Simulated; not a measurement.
The same group exchange along the group Mg, Zn, Cd.

Isolated molecules relaxed with PBE0-D4/def2-TZVP; ΔE leaves out vibrations. CBS: MP2 limit from def2 TZ/QZ plus the TZ coupled-cluster correction, frozen cores. This one scheme is used for every species. DFT in def2-TZVPP. Elements past krypton have def2 core potentials. For Cd, Mg outer-core shells are correlated without core-valence functions, which leaves a few kJ/mol of doubt a bond. Scalar relativity is left out up to krypton. One conformer a species, not always the lowest.

| reaction | B97M-V (kcal/mol) |
| --- | --- |
| `C[CH2][Mg][NH2]` + CH₄ → `C[CH2][Mg][CH3]` + NH₃ | 18.2 |
| `C[CH2][Zn][NH2]` + CH₄ → `C[CH2][Zn][CH3]` + NH₃ | 9.7 |
| `C[CH2][Cd][NH2]` + CH₄ → `C[CH2][Cd][CH3]` + NH₃ | 5.8 |

Q: Give the CCSD(T)/CBS values in the same order. (An estimate is asked.)

A: the program gave: 18.3, 9.7, 4.9 kcal/mol.

Largest T1 diagnostic: 0.014, for `C[CH2][Zn][NH2]`.

Wall times of runs on species here: CCSD(T)/def2-TZVPP single point (6 runs), 0.55 s to 7.8 min each. They ran on 2 to 4 threads of various AMD EPYC, Arm Neoverse and Intel Xeon processors (where recorded). Some shared hosts; development build.
